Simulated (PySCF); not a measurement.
# Structure from NMR data

An unknown has the formula CH₁₂OSi₄. Its calculated NMR data are:

1H NMR (400 MHz, computed): δ 4.90 (s, 3H), 4.31 (m, 1H), 4.08 (m, 1H), 4.01 (m, 3H), 3.96 (m, 1H), 3.57 (m, 3H).

13C{1H} NMR (computed): δ 54.0 (CH).

Level of theory: GIAO PBE0/pcSseg-1 shieldings, coordinates at the GFN2-xTB level, in PySCF 2.14.0 with density-fitted response routines (one computed conformer, no relativistic terms, one averaged value for each set of equivalent atoms, no solvent model).

Scale: 1H and 13C against TMS (reference shieldings calculated alike).

**Question.** Choose the structure that fits.
A. C[Si@@H]([SiH3])O[SiH2][SiH3]
B. [SiH3]O[C@@H]([SiH3])[SiH2][SiH3]
C. CO[Si]([SiH3])([SiH3])[SiH3]
D. [SiH3]O[SiH2]C([SiH3])[SiH3]

**Answer.** B. 

The formula gives 0 degrees of unsaturation. Carbon types of the structure: 1 × CH, leaving 11 H on heteroatoms. δC 54.0: sp3 CH bonded to O and 2 Si; pulled downfield by the heteroatom. δH 4.31, 4.08: hydrogen on a silicon bonded to C, Si. δH 4.01: hydrogen on a silicon bonded to C. δH 3.96: hydrogen on an sp3 CH bonded to O and 2 Si; its carbon carries O, which withdraws density. δH 3.57: hydrogen on a silicon bonded to Si.

The others: [SiH3]O[SiH2]C([SiH3])[SiH3] would give 4 signals for carbon-bound and other non-exchanging H, not 6; C[Si@@H]([SiH3])O[SiH2][SiH3] has carbons computed at 4.7, with a different DEPT pattern; CO[Si]([SiH3])([SiH3])[SiH3] would give 2 signals for carbon-bound and other non-exchanging H, not 6.

Shifts are as computed. Against solution values, carbons near 30 ppm lie about +3 ppm off and those near 130 ppm about +5 ppm. Of 1309 compounds with measured shifts, 239 miss one by over three times the rms of a fit or turn the order of signals round; such compounds aren't used in these exercises. Multiplicities follow the n + 1 count of equivalent neighbours, as no J values were calculated; m marks all less simple cases, F and P coupling included.

Cost: 4 timed runs behind this (PBE0/pcSseg-1 NMR shielding; inputs of 18 atoms) took 28 to 57 s of wall time each, on one thread of Arm Neoverse V1 or Intel Xeon Platinum 8259CL. The hosts were shared, so the times are rough.
